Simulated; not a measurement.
Ideal-gas functions of `F[SiH2][SbH][SeH]` at 600 K and 1 bar, from a frequency run at PBE0-D4/def2-TZVP.

Molar mass 251.84 g/mol, point group C1 (symmetry number 1), electronic degeneracy 1, moments of inertia 253.344, 504.044, 700.454 u Å². Harmonic wavenumbers (cm⁻¹, unscaled): 38, 74, 121, 156, 237, 309, 478, 515, 584, 691, 730, 848, 877, 936, 1933, 2210, 2231, 2443.

Use S(trans) = R[1.5 ln M + 2.5 ln T − 1.1517]; rotational temperatures θ = 24.2544 K / I; S(rot) = R[ln(√π/σ · √(T³/θAθBθC)) + 1.5]; for each mode x = 1.438777 ν̃/T, S = R[x/(eˣ − 1) − ln(1 − e⁻ˣ)] and H = RT x/(eˣ − 1); 1 cm⁻¹ = 0.0119627 kJ/mol; R = 8.31446 J/(mol·K).

Q: By hand: the entropy, in J/(mol·K).

A: Translation 192.3. Rotation: θ = 0.0957, 0.0481, 0.0346 K, giving 133.4. Vibration, mode by mode: 28.24, 22.70, 18.63, 16.54, 13.12, 10.99, 7.62, 7.07, 6.16, 5.01, 4.65, 3.71, 3.51, 3.14, 0.46, 0.26, 0.25, 0.16, in all 152.2. Electronic 0.0. Sum 477.9 J/(mol·K).

Q: By hand: H − E and G − E in kJ/mol, counted from the electronic energy.

A: Zero-point energy ½ × 15411 × 0.0119627 = 92.2; thermal vibration 41.0; translation, rotation and pV give 4 RT = 20.0. H − E = 153.2 kJ/mol, and G − E = 153.2 − 600 × 477.9/1000 = -133.5 kJ/mol.

Vibration gives 32 % of the entropy, 69.6 J/(mol·K) of it from the modes under 150 cm⁻¹: soft modes count most, and the harmonic formula is weakest for them. The sum counts one conformer and one mirror image; others add a mixing term.

Wall-clock times of runs on this molecule (8 atoms): PBE0-D4/def2-TZVP relaxation, 13 s; PBE0-D4/def2-TZVP vibrational analysis, 50 s. They ran on 4 threads of AMD EPYC 9R45. The hosts were shared with other jobs. The program was a development build.
